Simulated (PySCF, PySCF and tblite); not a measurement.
A run on one conformer of C6H2N2S, numbered as in [CH:1]#[C:2][c:3]1[cH:4][c:5]([C:6]#[N:7])[s:8][n:9]1, from an ensemble study. The sound level was CAM-B3LYP/pcSseg-1 (IEF-PCM, benzene) on GFN2-xTB geometries.

Input:

```
{"job": {"xc": "PBE0", "basis": "MINI", "kind": "nmr", "pop": false}, "charge": 0, "multiplicity": 1}
C      2.814291    -0.758334    -1.424604
C      1.805308    -0.643899    -0.784271
C      0.613558    -0.491162    -0.045729
C     -0.372468     0.485094    -0.328723
C     -1.407914     0.375673     0.567938
C     -2.575480     1.135990     0.648807
N     -3.537787     1.756392     0.721524
S     -1.063141    -0.923415     1.674872
N      0.347164    -1.275647     0.981208
H      3.697024    -0.860373    -1.982475
H     -0.315130     1.202352    -1.126208
```

Command: OMP_NUM_THREADS=1 python ens_run.py task.json out

Output:

```
coarse grid: 11504 points
cycle   1  E = -732.0865871299  dE =  2.125e+00  |g| = 5.290e-01  |ddm| = 6.526e+00
cycle   2  E = -731.8280692401  dE =  2.585e-01  |g| = 1.091e+00  |ddm| = 2.206e+00
cycle   3  E = -732.1795848455  dE = -3.515e-01  |g| = 8.305e-02  |ddm| = 1.490e+00
cycle   4  E = -732.1816303639  dE = -2.046e-03  |g| = 4.594e-02  |ddm| = 2.536e-01
cycle   5  E = -732.1822647937  dE = -6.344e-04  |g| = 2.544e-02  |ddm| = 1.129e-01
cycle   6  E = -732.1824513128  dE = -1.865e-04  |g| = 6.035e-03  |ddm| = 3.887e-02
cycle   7  E = -732.1824636467  dE = -1.233e-05  |g| = 1.516e-03  |ddm| = 1.076e-02
cycle   8  E = -732.1824641851  dE = -5.384e-07  |g| = 8.006e-04  |ddm| = 2.888e-03
final grid: 111728 points
cycle   9  E = -732.1834766435  dE = -9.089e-06  |g| = 3.042e-03  |ddm| = 1.807e-02
cycle  10  E = -732.1834717104  dE =  4.933e-06  |g| = 5.147e-03  |ddm| = 1.221e-02
cycle  11  E = -732.1834797057  dE = -7.995e-06  |g| = 9.950e-04  |ddm| = 7.260e-03
cycle  12  E = -732.1834800132  dE = -3.075e-07  |g| = 1.536e-04  |ddm| = 1.553e-03
cycle  13  E = -732.1834800175  dE = -4.367e-09  |g| = 1.011e-04  |ddm| = 3.612e-04
cycle  14  E = -732.1834800209  dE = -3.328e-09  |g| = 1.465e-05  |ddm| = 1.777e-04
cycle  15  E = -732.1834800209  dE = -4.752e-11  |g| = 1.008e-05  |ddm| = 4.162e-05
converged SCF energy = -732.1834800209

GIAO shielding tensors (ppm)
atom      isotropic    diamagn.    paramagn.     s11        s22        s33       span
  0 C      152.332     260.645    -108.312    105.296    121.498    230.203    124.908
  1 C      172.814     257.692     -84.878    109.847    118.253    290.341    180.494
  2 C      114.990     241.306    -126.317     56.971    130.324    157.674    100.703
  3 C      110.177     243.725    -133.548     47.669     90.243    192.620    144.951
  4 C      101.928     244.521    -142.592      7.665    111.596    186.524    178.859
  5 C      147.371     259.518    -112.148     73.965     74.341    293.807    219.842
  6 N      -40.951     316.861    -357.812   -188.239   -136.973    202.359    390.598
  7 S      342.354    1049.097    -706.742    168.802    353.436    504.825    336.023
  8 N      -96.222     308.282    -404.504   -567.046    -42.798    321.178    888.223
  9 H       26.197      26.108       0.089     20.910     22.204     35.477     14.566
 10 H       21.935      25.948      -4.014     17.273     23.101     25.430      8.157
```

Problem. What is wrong with this calculation?

Solution. The setting at fault: minimal or split-valence basis without polarisation functions. (The functional and solvent model also differ from the sound level's.) The calculation finished and met its thresholds.

Run times (inputs of 11 atoms): wall time on one thread of Intel Xeon Platinum 8488C. For example: PBE0/MINI NMR shielding in PySCF, 4.1 s. The hosts were shared with other jobs.
